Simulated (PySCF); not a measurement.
Geometries of 2 isomers of C5H10Se, from PBE0-D3(BJ)/def2-SVP geometry optimisation, gas phase in PySCF. One conformer each, no zero-point energy, no frequencies.

Problem. Which is lower in electronic energy at this level?
A.
```xyz
16
angstrom
C      2.501    0.323   -1.171
C      1.562    0.537   -0.248
C      0.559   -0.481    0.195
C     -0.895   -0.143   -0.141
C     -1.835   -1.280    0.210
Se    -1.393    1.518    0.812
H      3.207    1.105   -1.463
H      2.601   -0.648   -1.668
H      1.497    1.527    0.221
H      0.638   -0.637    1.288
H      0.792   -1.451   -0.276
H     -0.960    0.091   -1.215
H     -1.553   -2.192   -0.343
H     -2.878   -1.041   -0.047
H     -1.797   -1.504    1.287
H     -2.753    1.563    0.256
```
B.
```xyz
16
angstrom
C     -1.644   -1.132    0.170
C     -0.387   -0.419   -0.306
C      0.747   -0.437    0.717
C      1.914    0.365    0.164
Se     1.113    1.918   -0.744
C     -0.643    1.045   -0.655
H     -2.032   -0.671    1.093
H     -2.442   -1.088   -0.587
H     -1.444   -2.193    0.383
H     -0.018   -0.920   -1.220
H      0.389    0.020    1.657
H      1.056   -1.469    0.955
H      2.600    0.718    0.945
H      2.490   -0.213   -0.574
H     -1.157    1.163   -1.620
H     -1.247    1.536    0.124
```

Solution. B. That is `C[C@@H]1CC[Se]C1`, 25.0 kcal/mol below the other.

| SMILES | atoms numbered as above | E (Eh) | relative (kcal/mol) | relative (kJ/mol) | dipole (D) |
| --- | --- | --- | --- | --- | --- |
| C[C@@H]1CC[Se]C1 | [CH3:1][C@@H:2]1[CH2:3][CH2:4][Se:5][CH2:6]1 | -2597.16986 | 0.0 | 0.0 | 1.98 |
| C=CC[C@@H](C)[SeH] | [CH2:1]=[CH:2][CH2:3][C@@H:4]([CH3:5])[SeH:6] | -2597.13009 | 25.0 | 104.4 | 1.51 |

As drawn, the higher has a C=C bond outside aromatic rings, which the lower lacks.

Timing: of two timed runs behind this (PBE0-D3(BJ)/def2-SVP geometry optimisation; inputs of 16 atoms), the shorter needed 46 s of wall time and the longer 1.8 min, on one thread (processor not recorded).
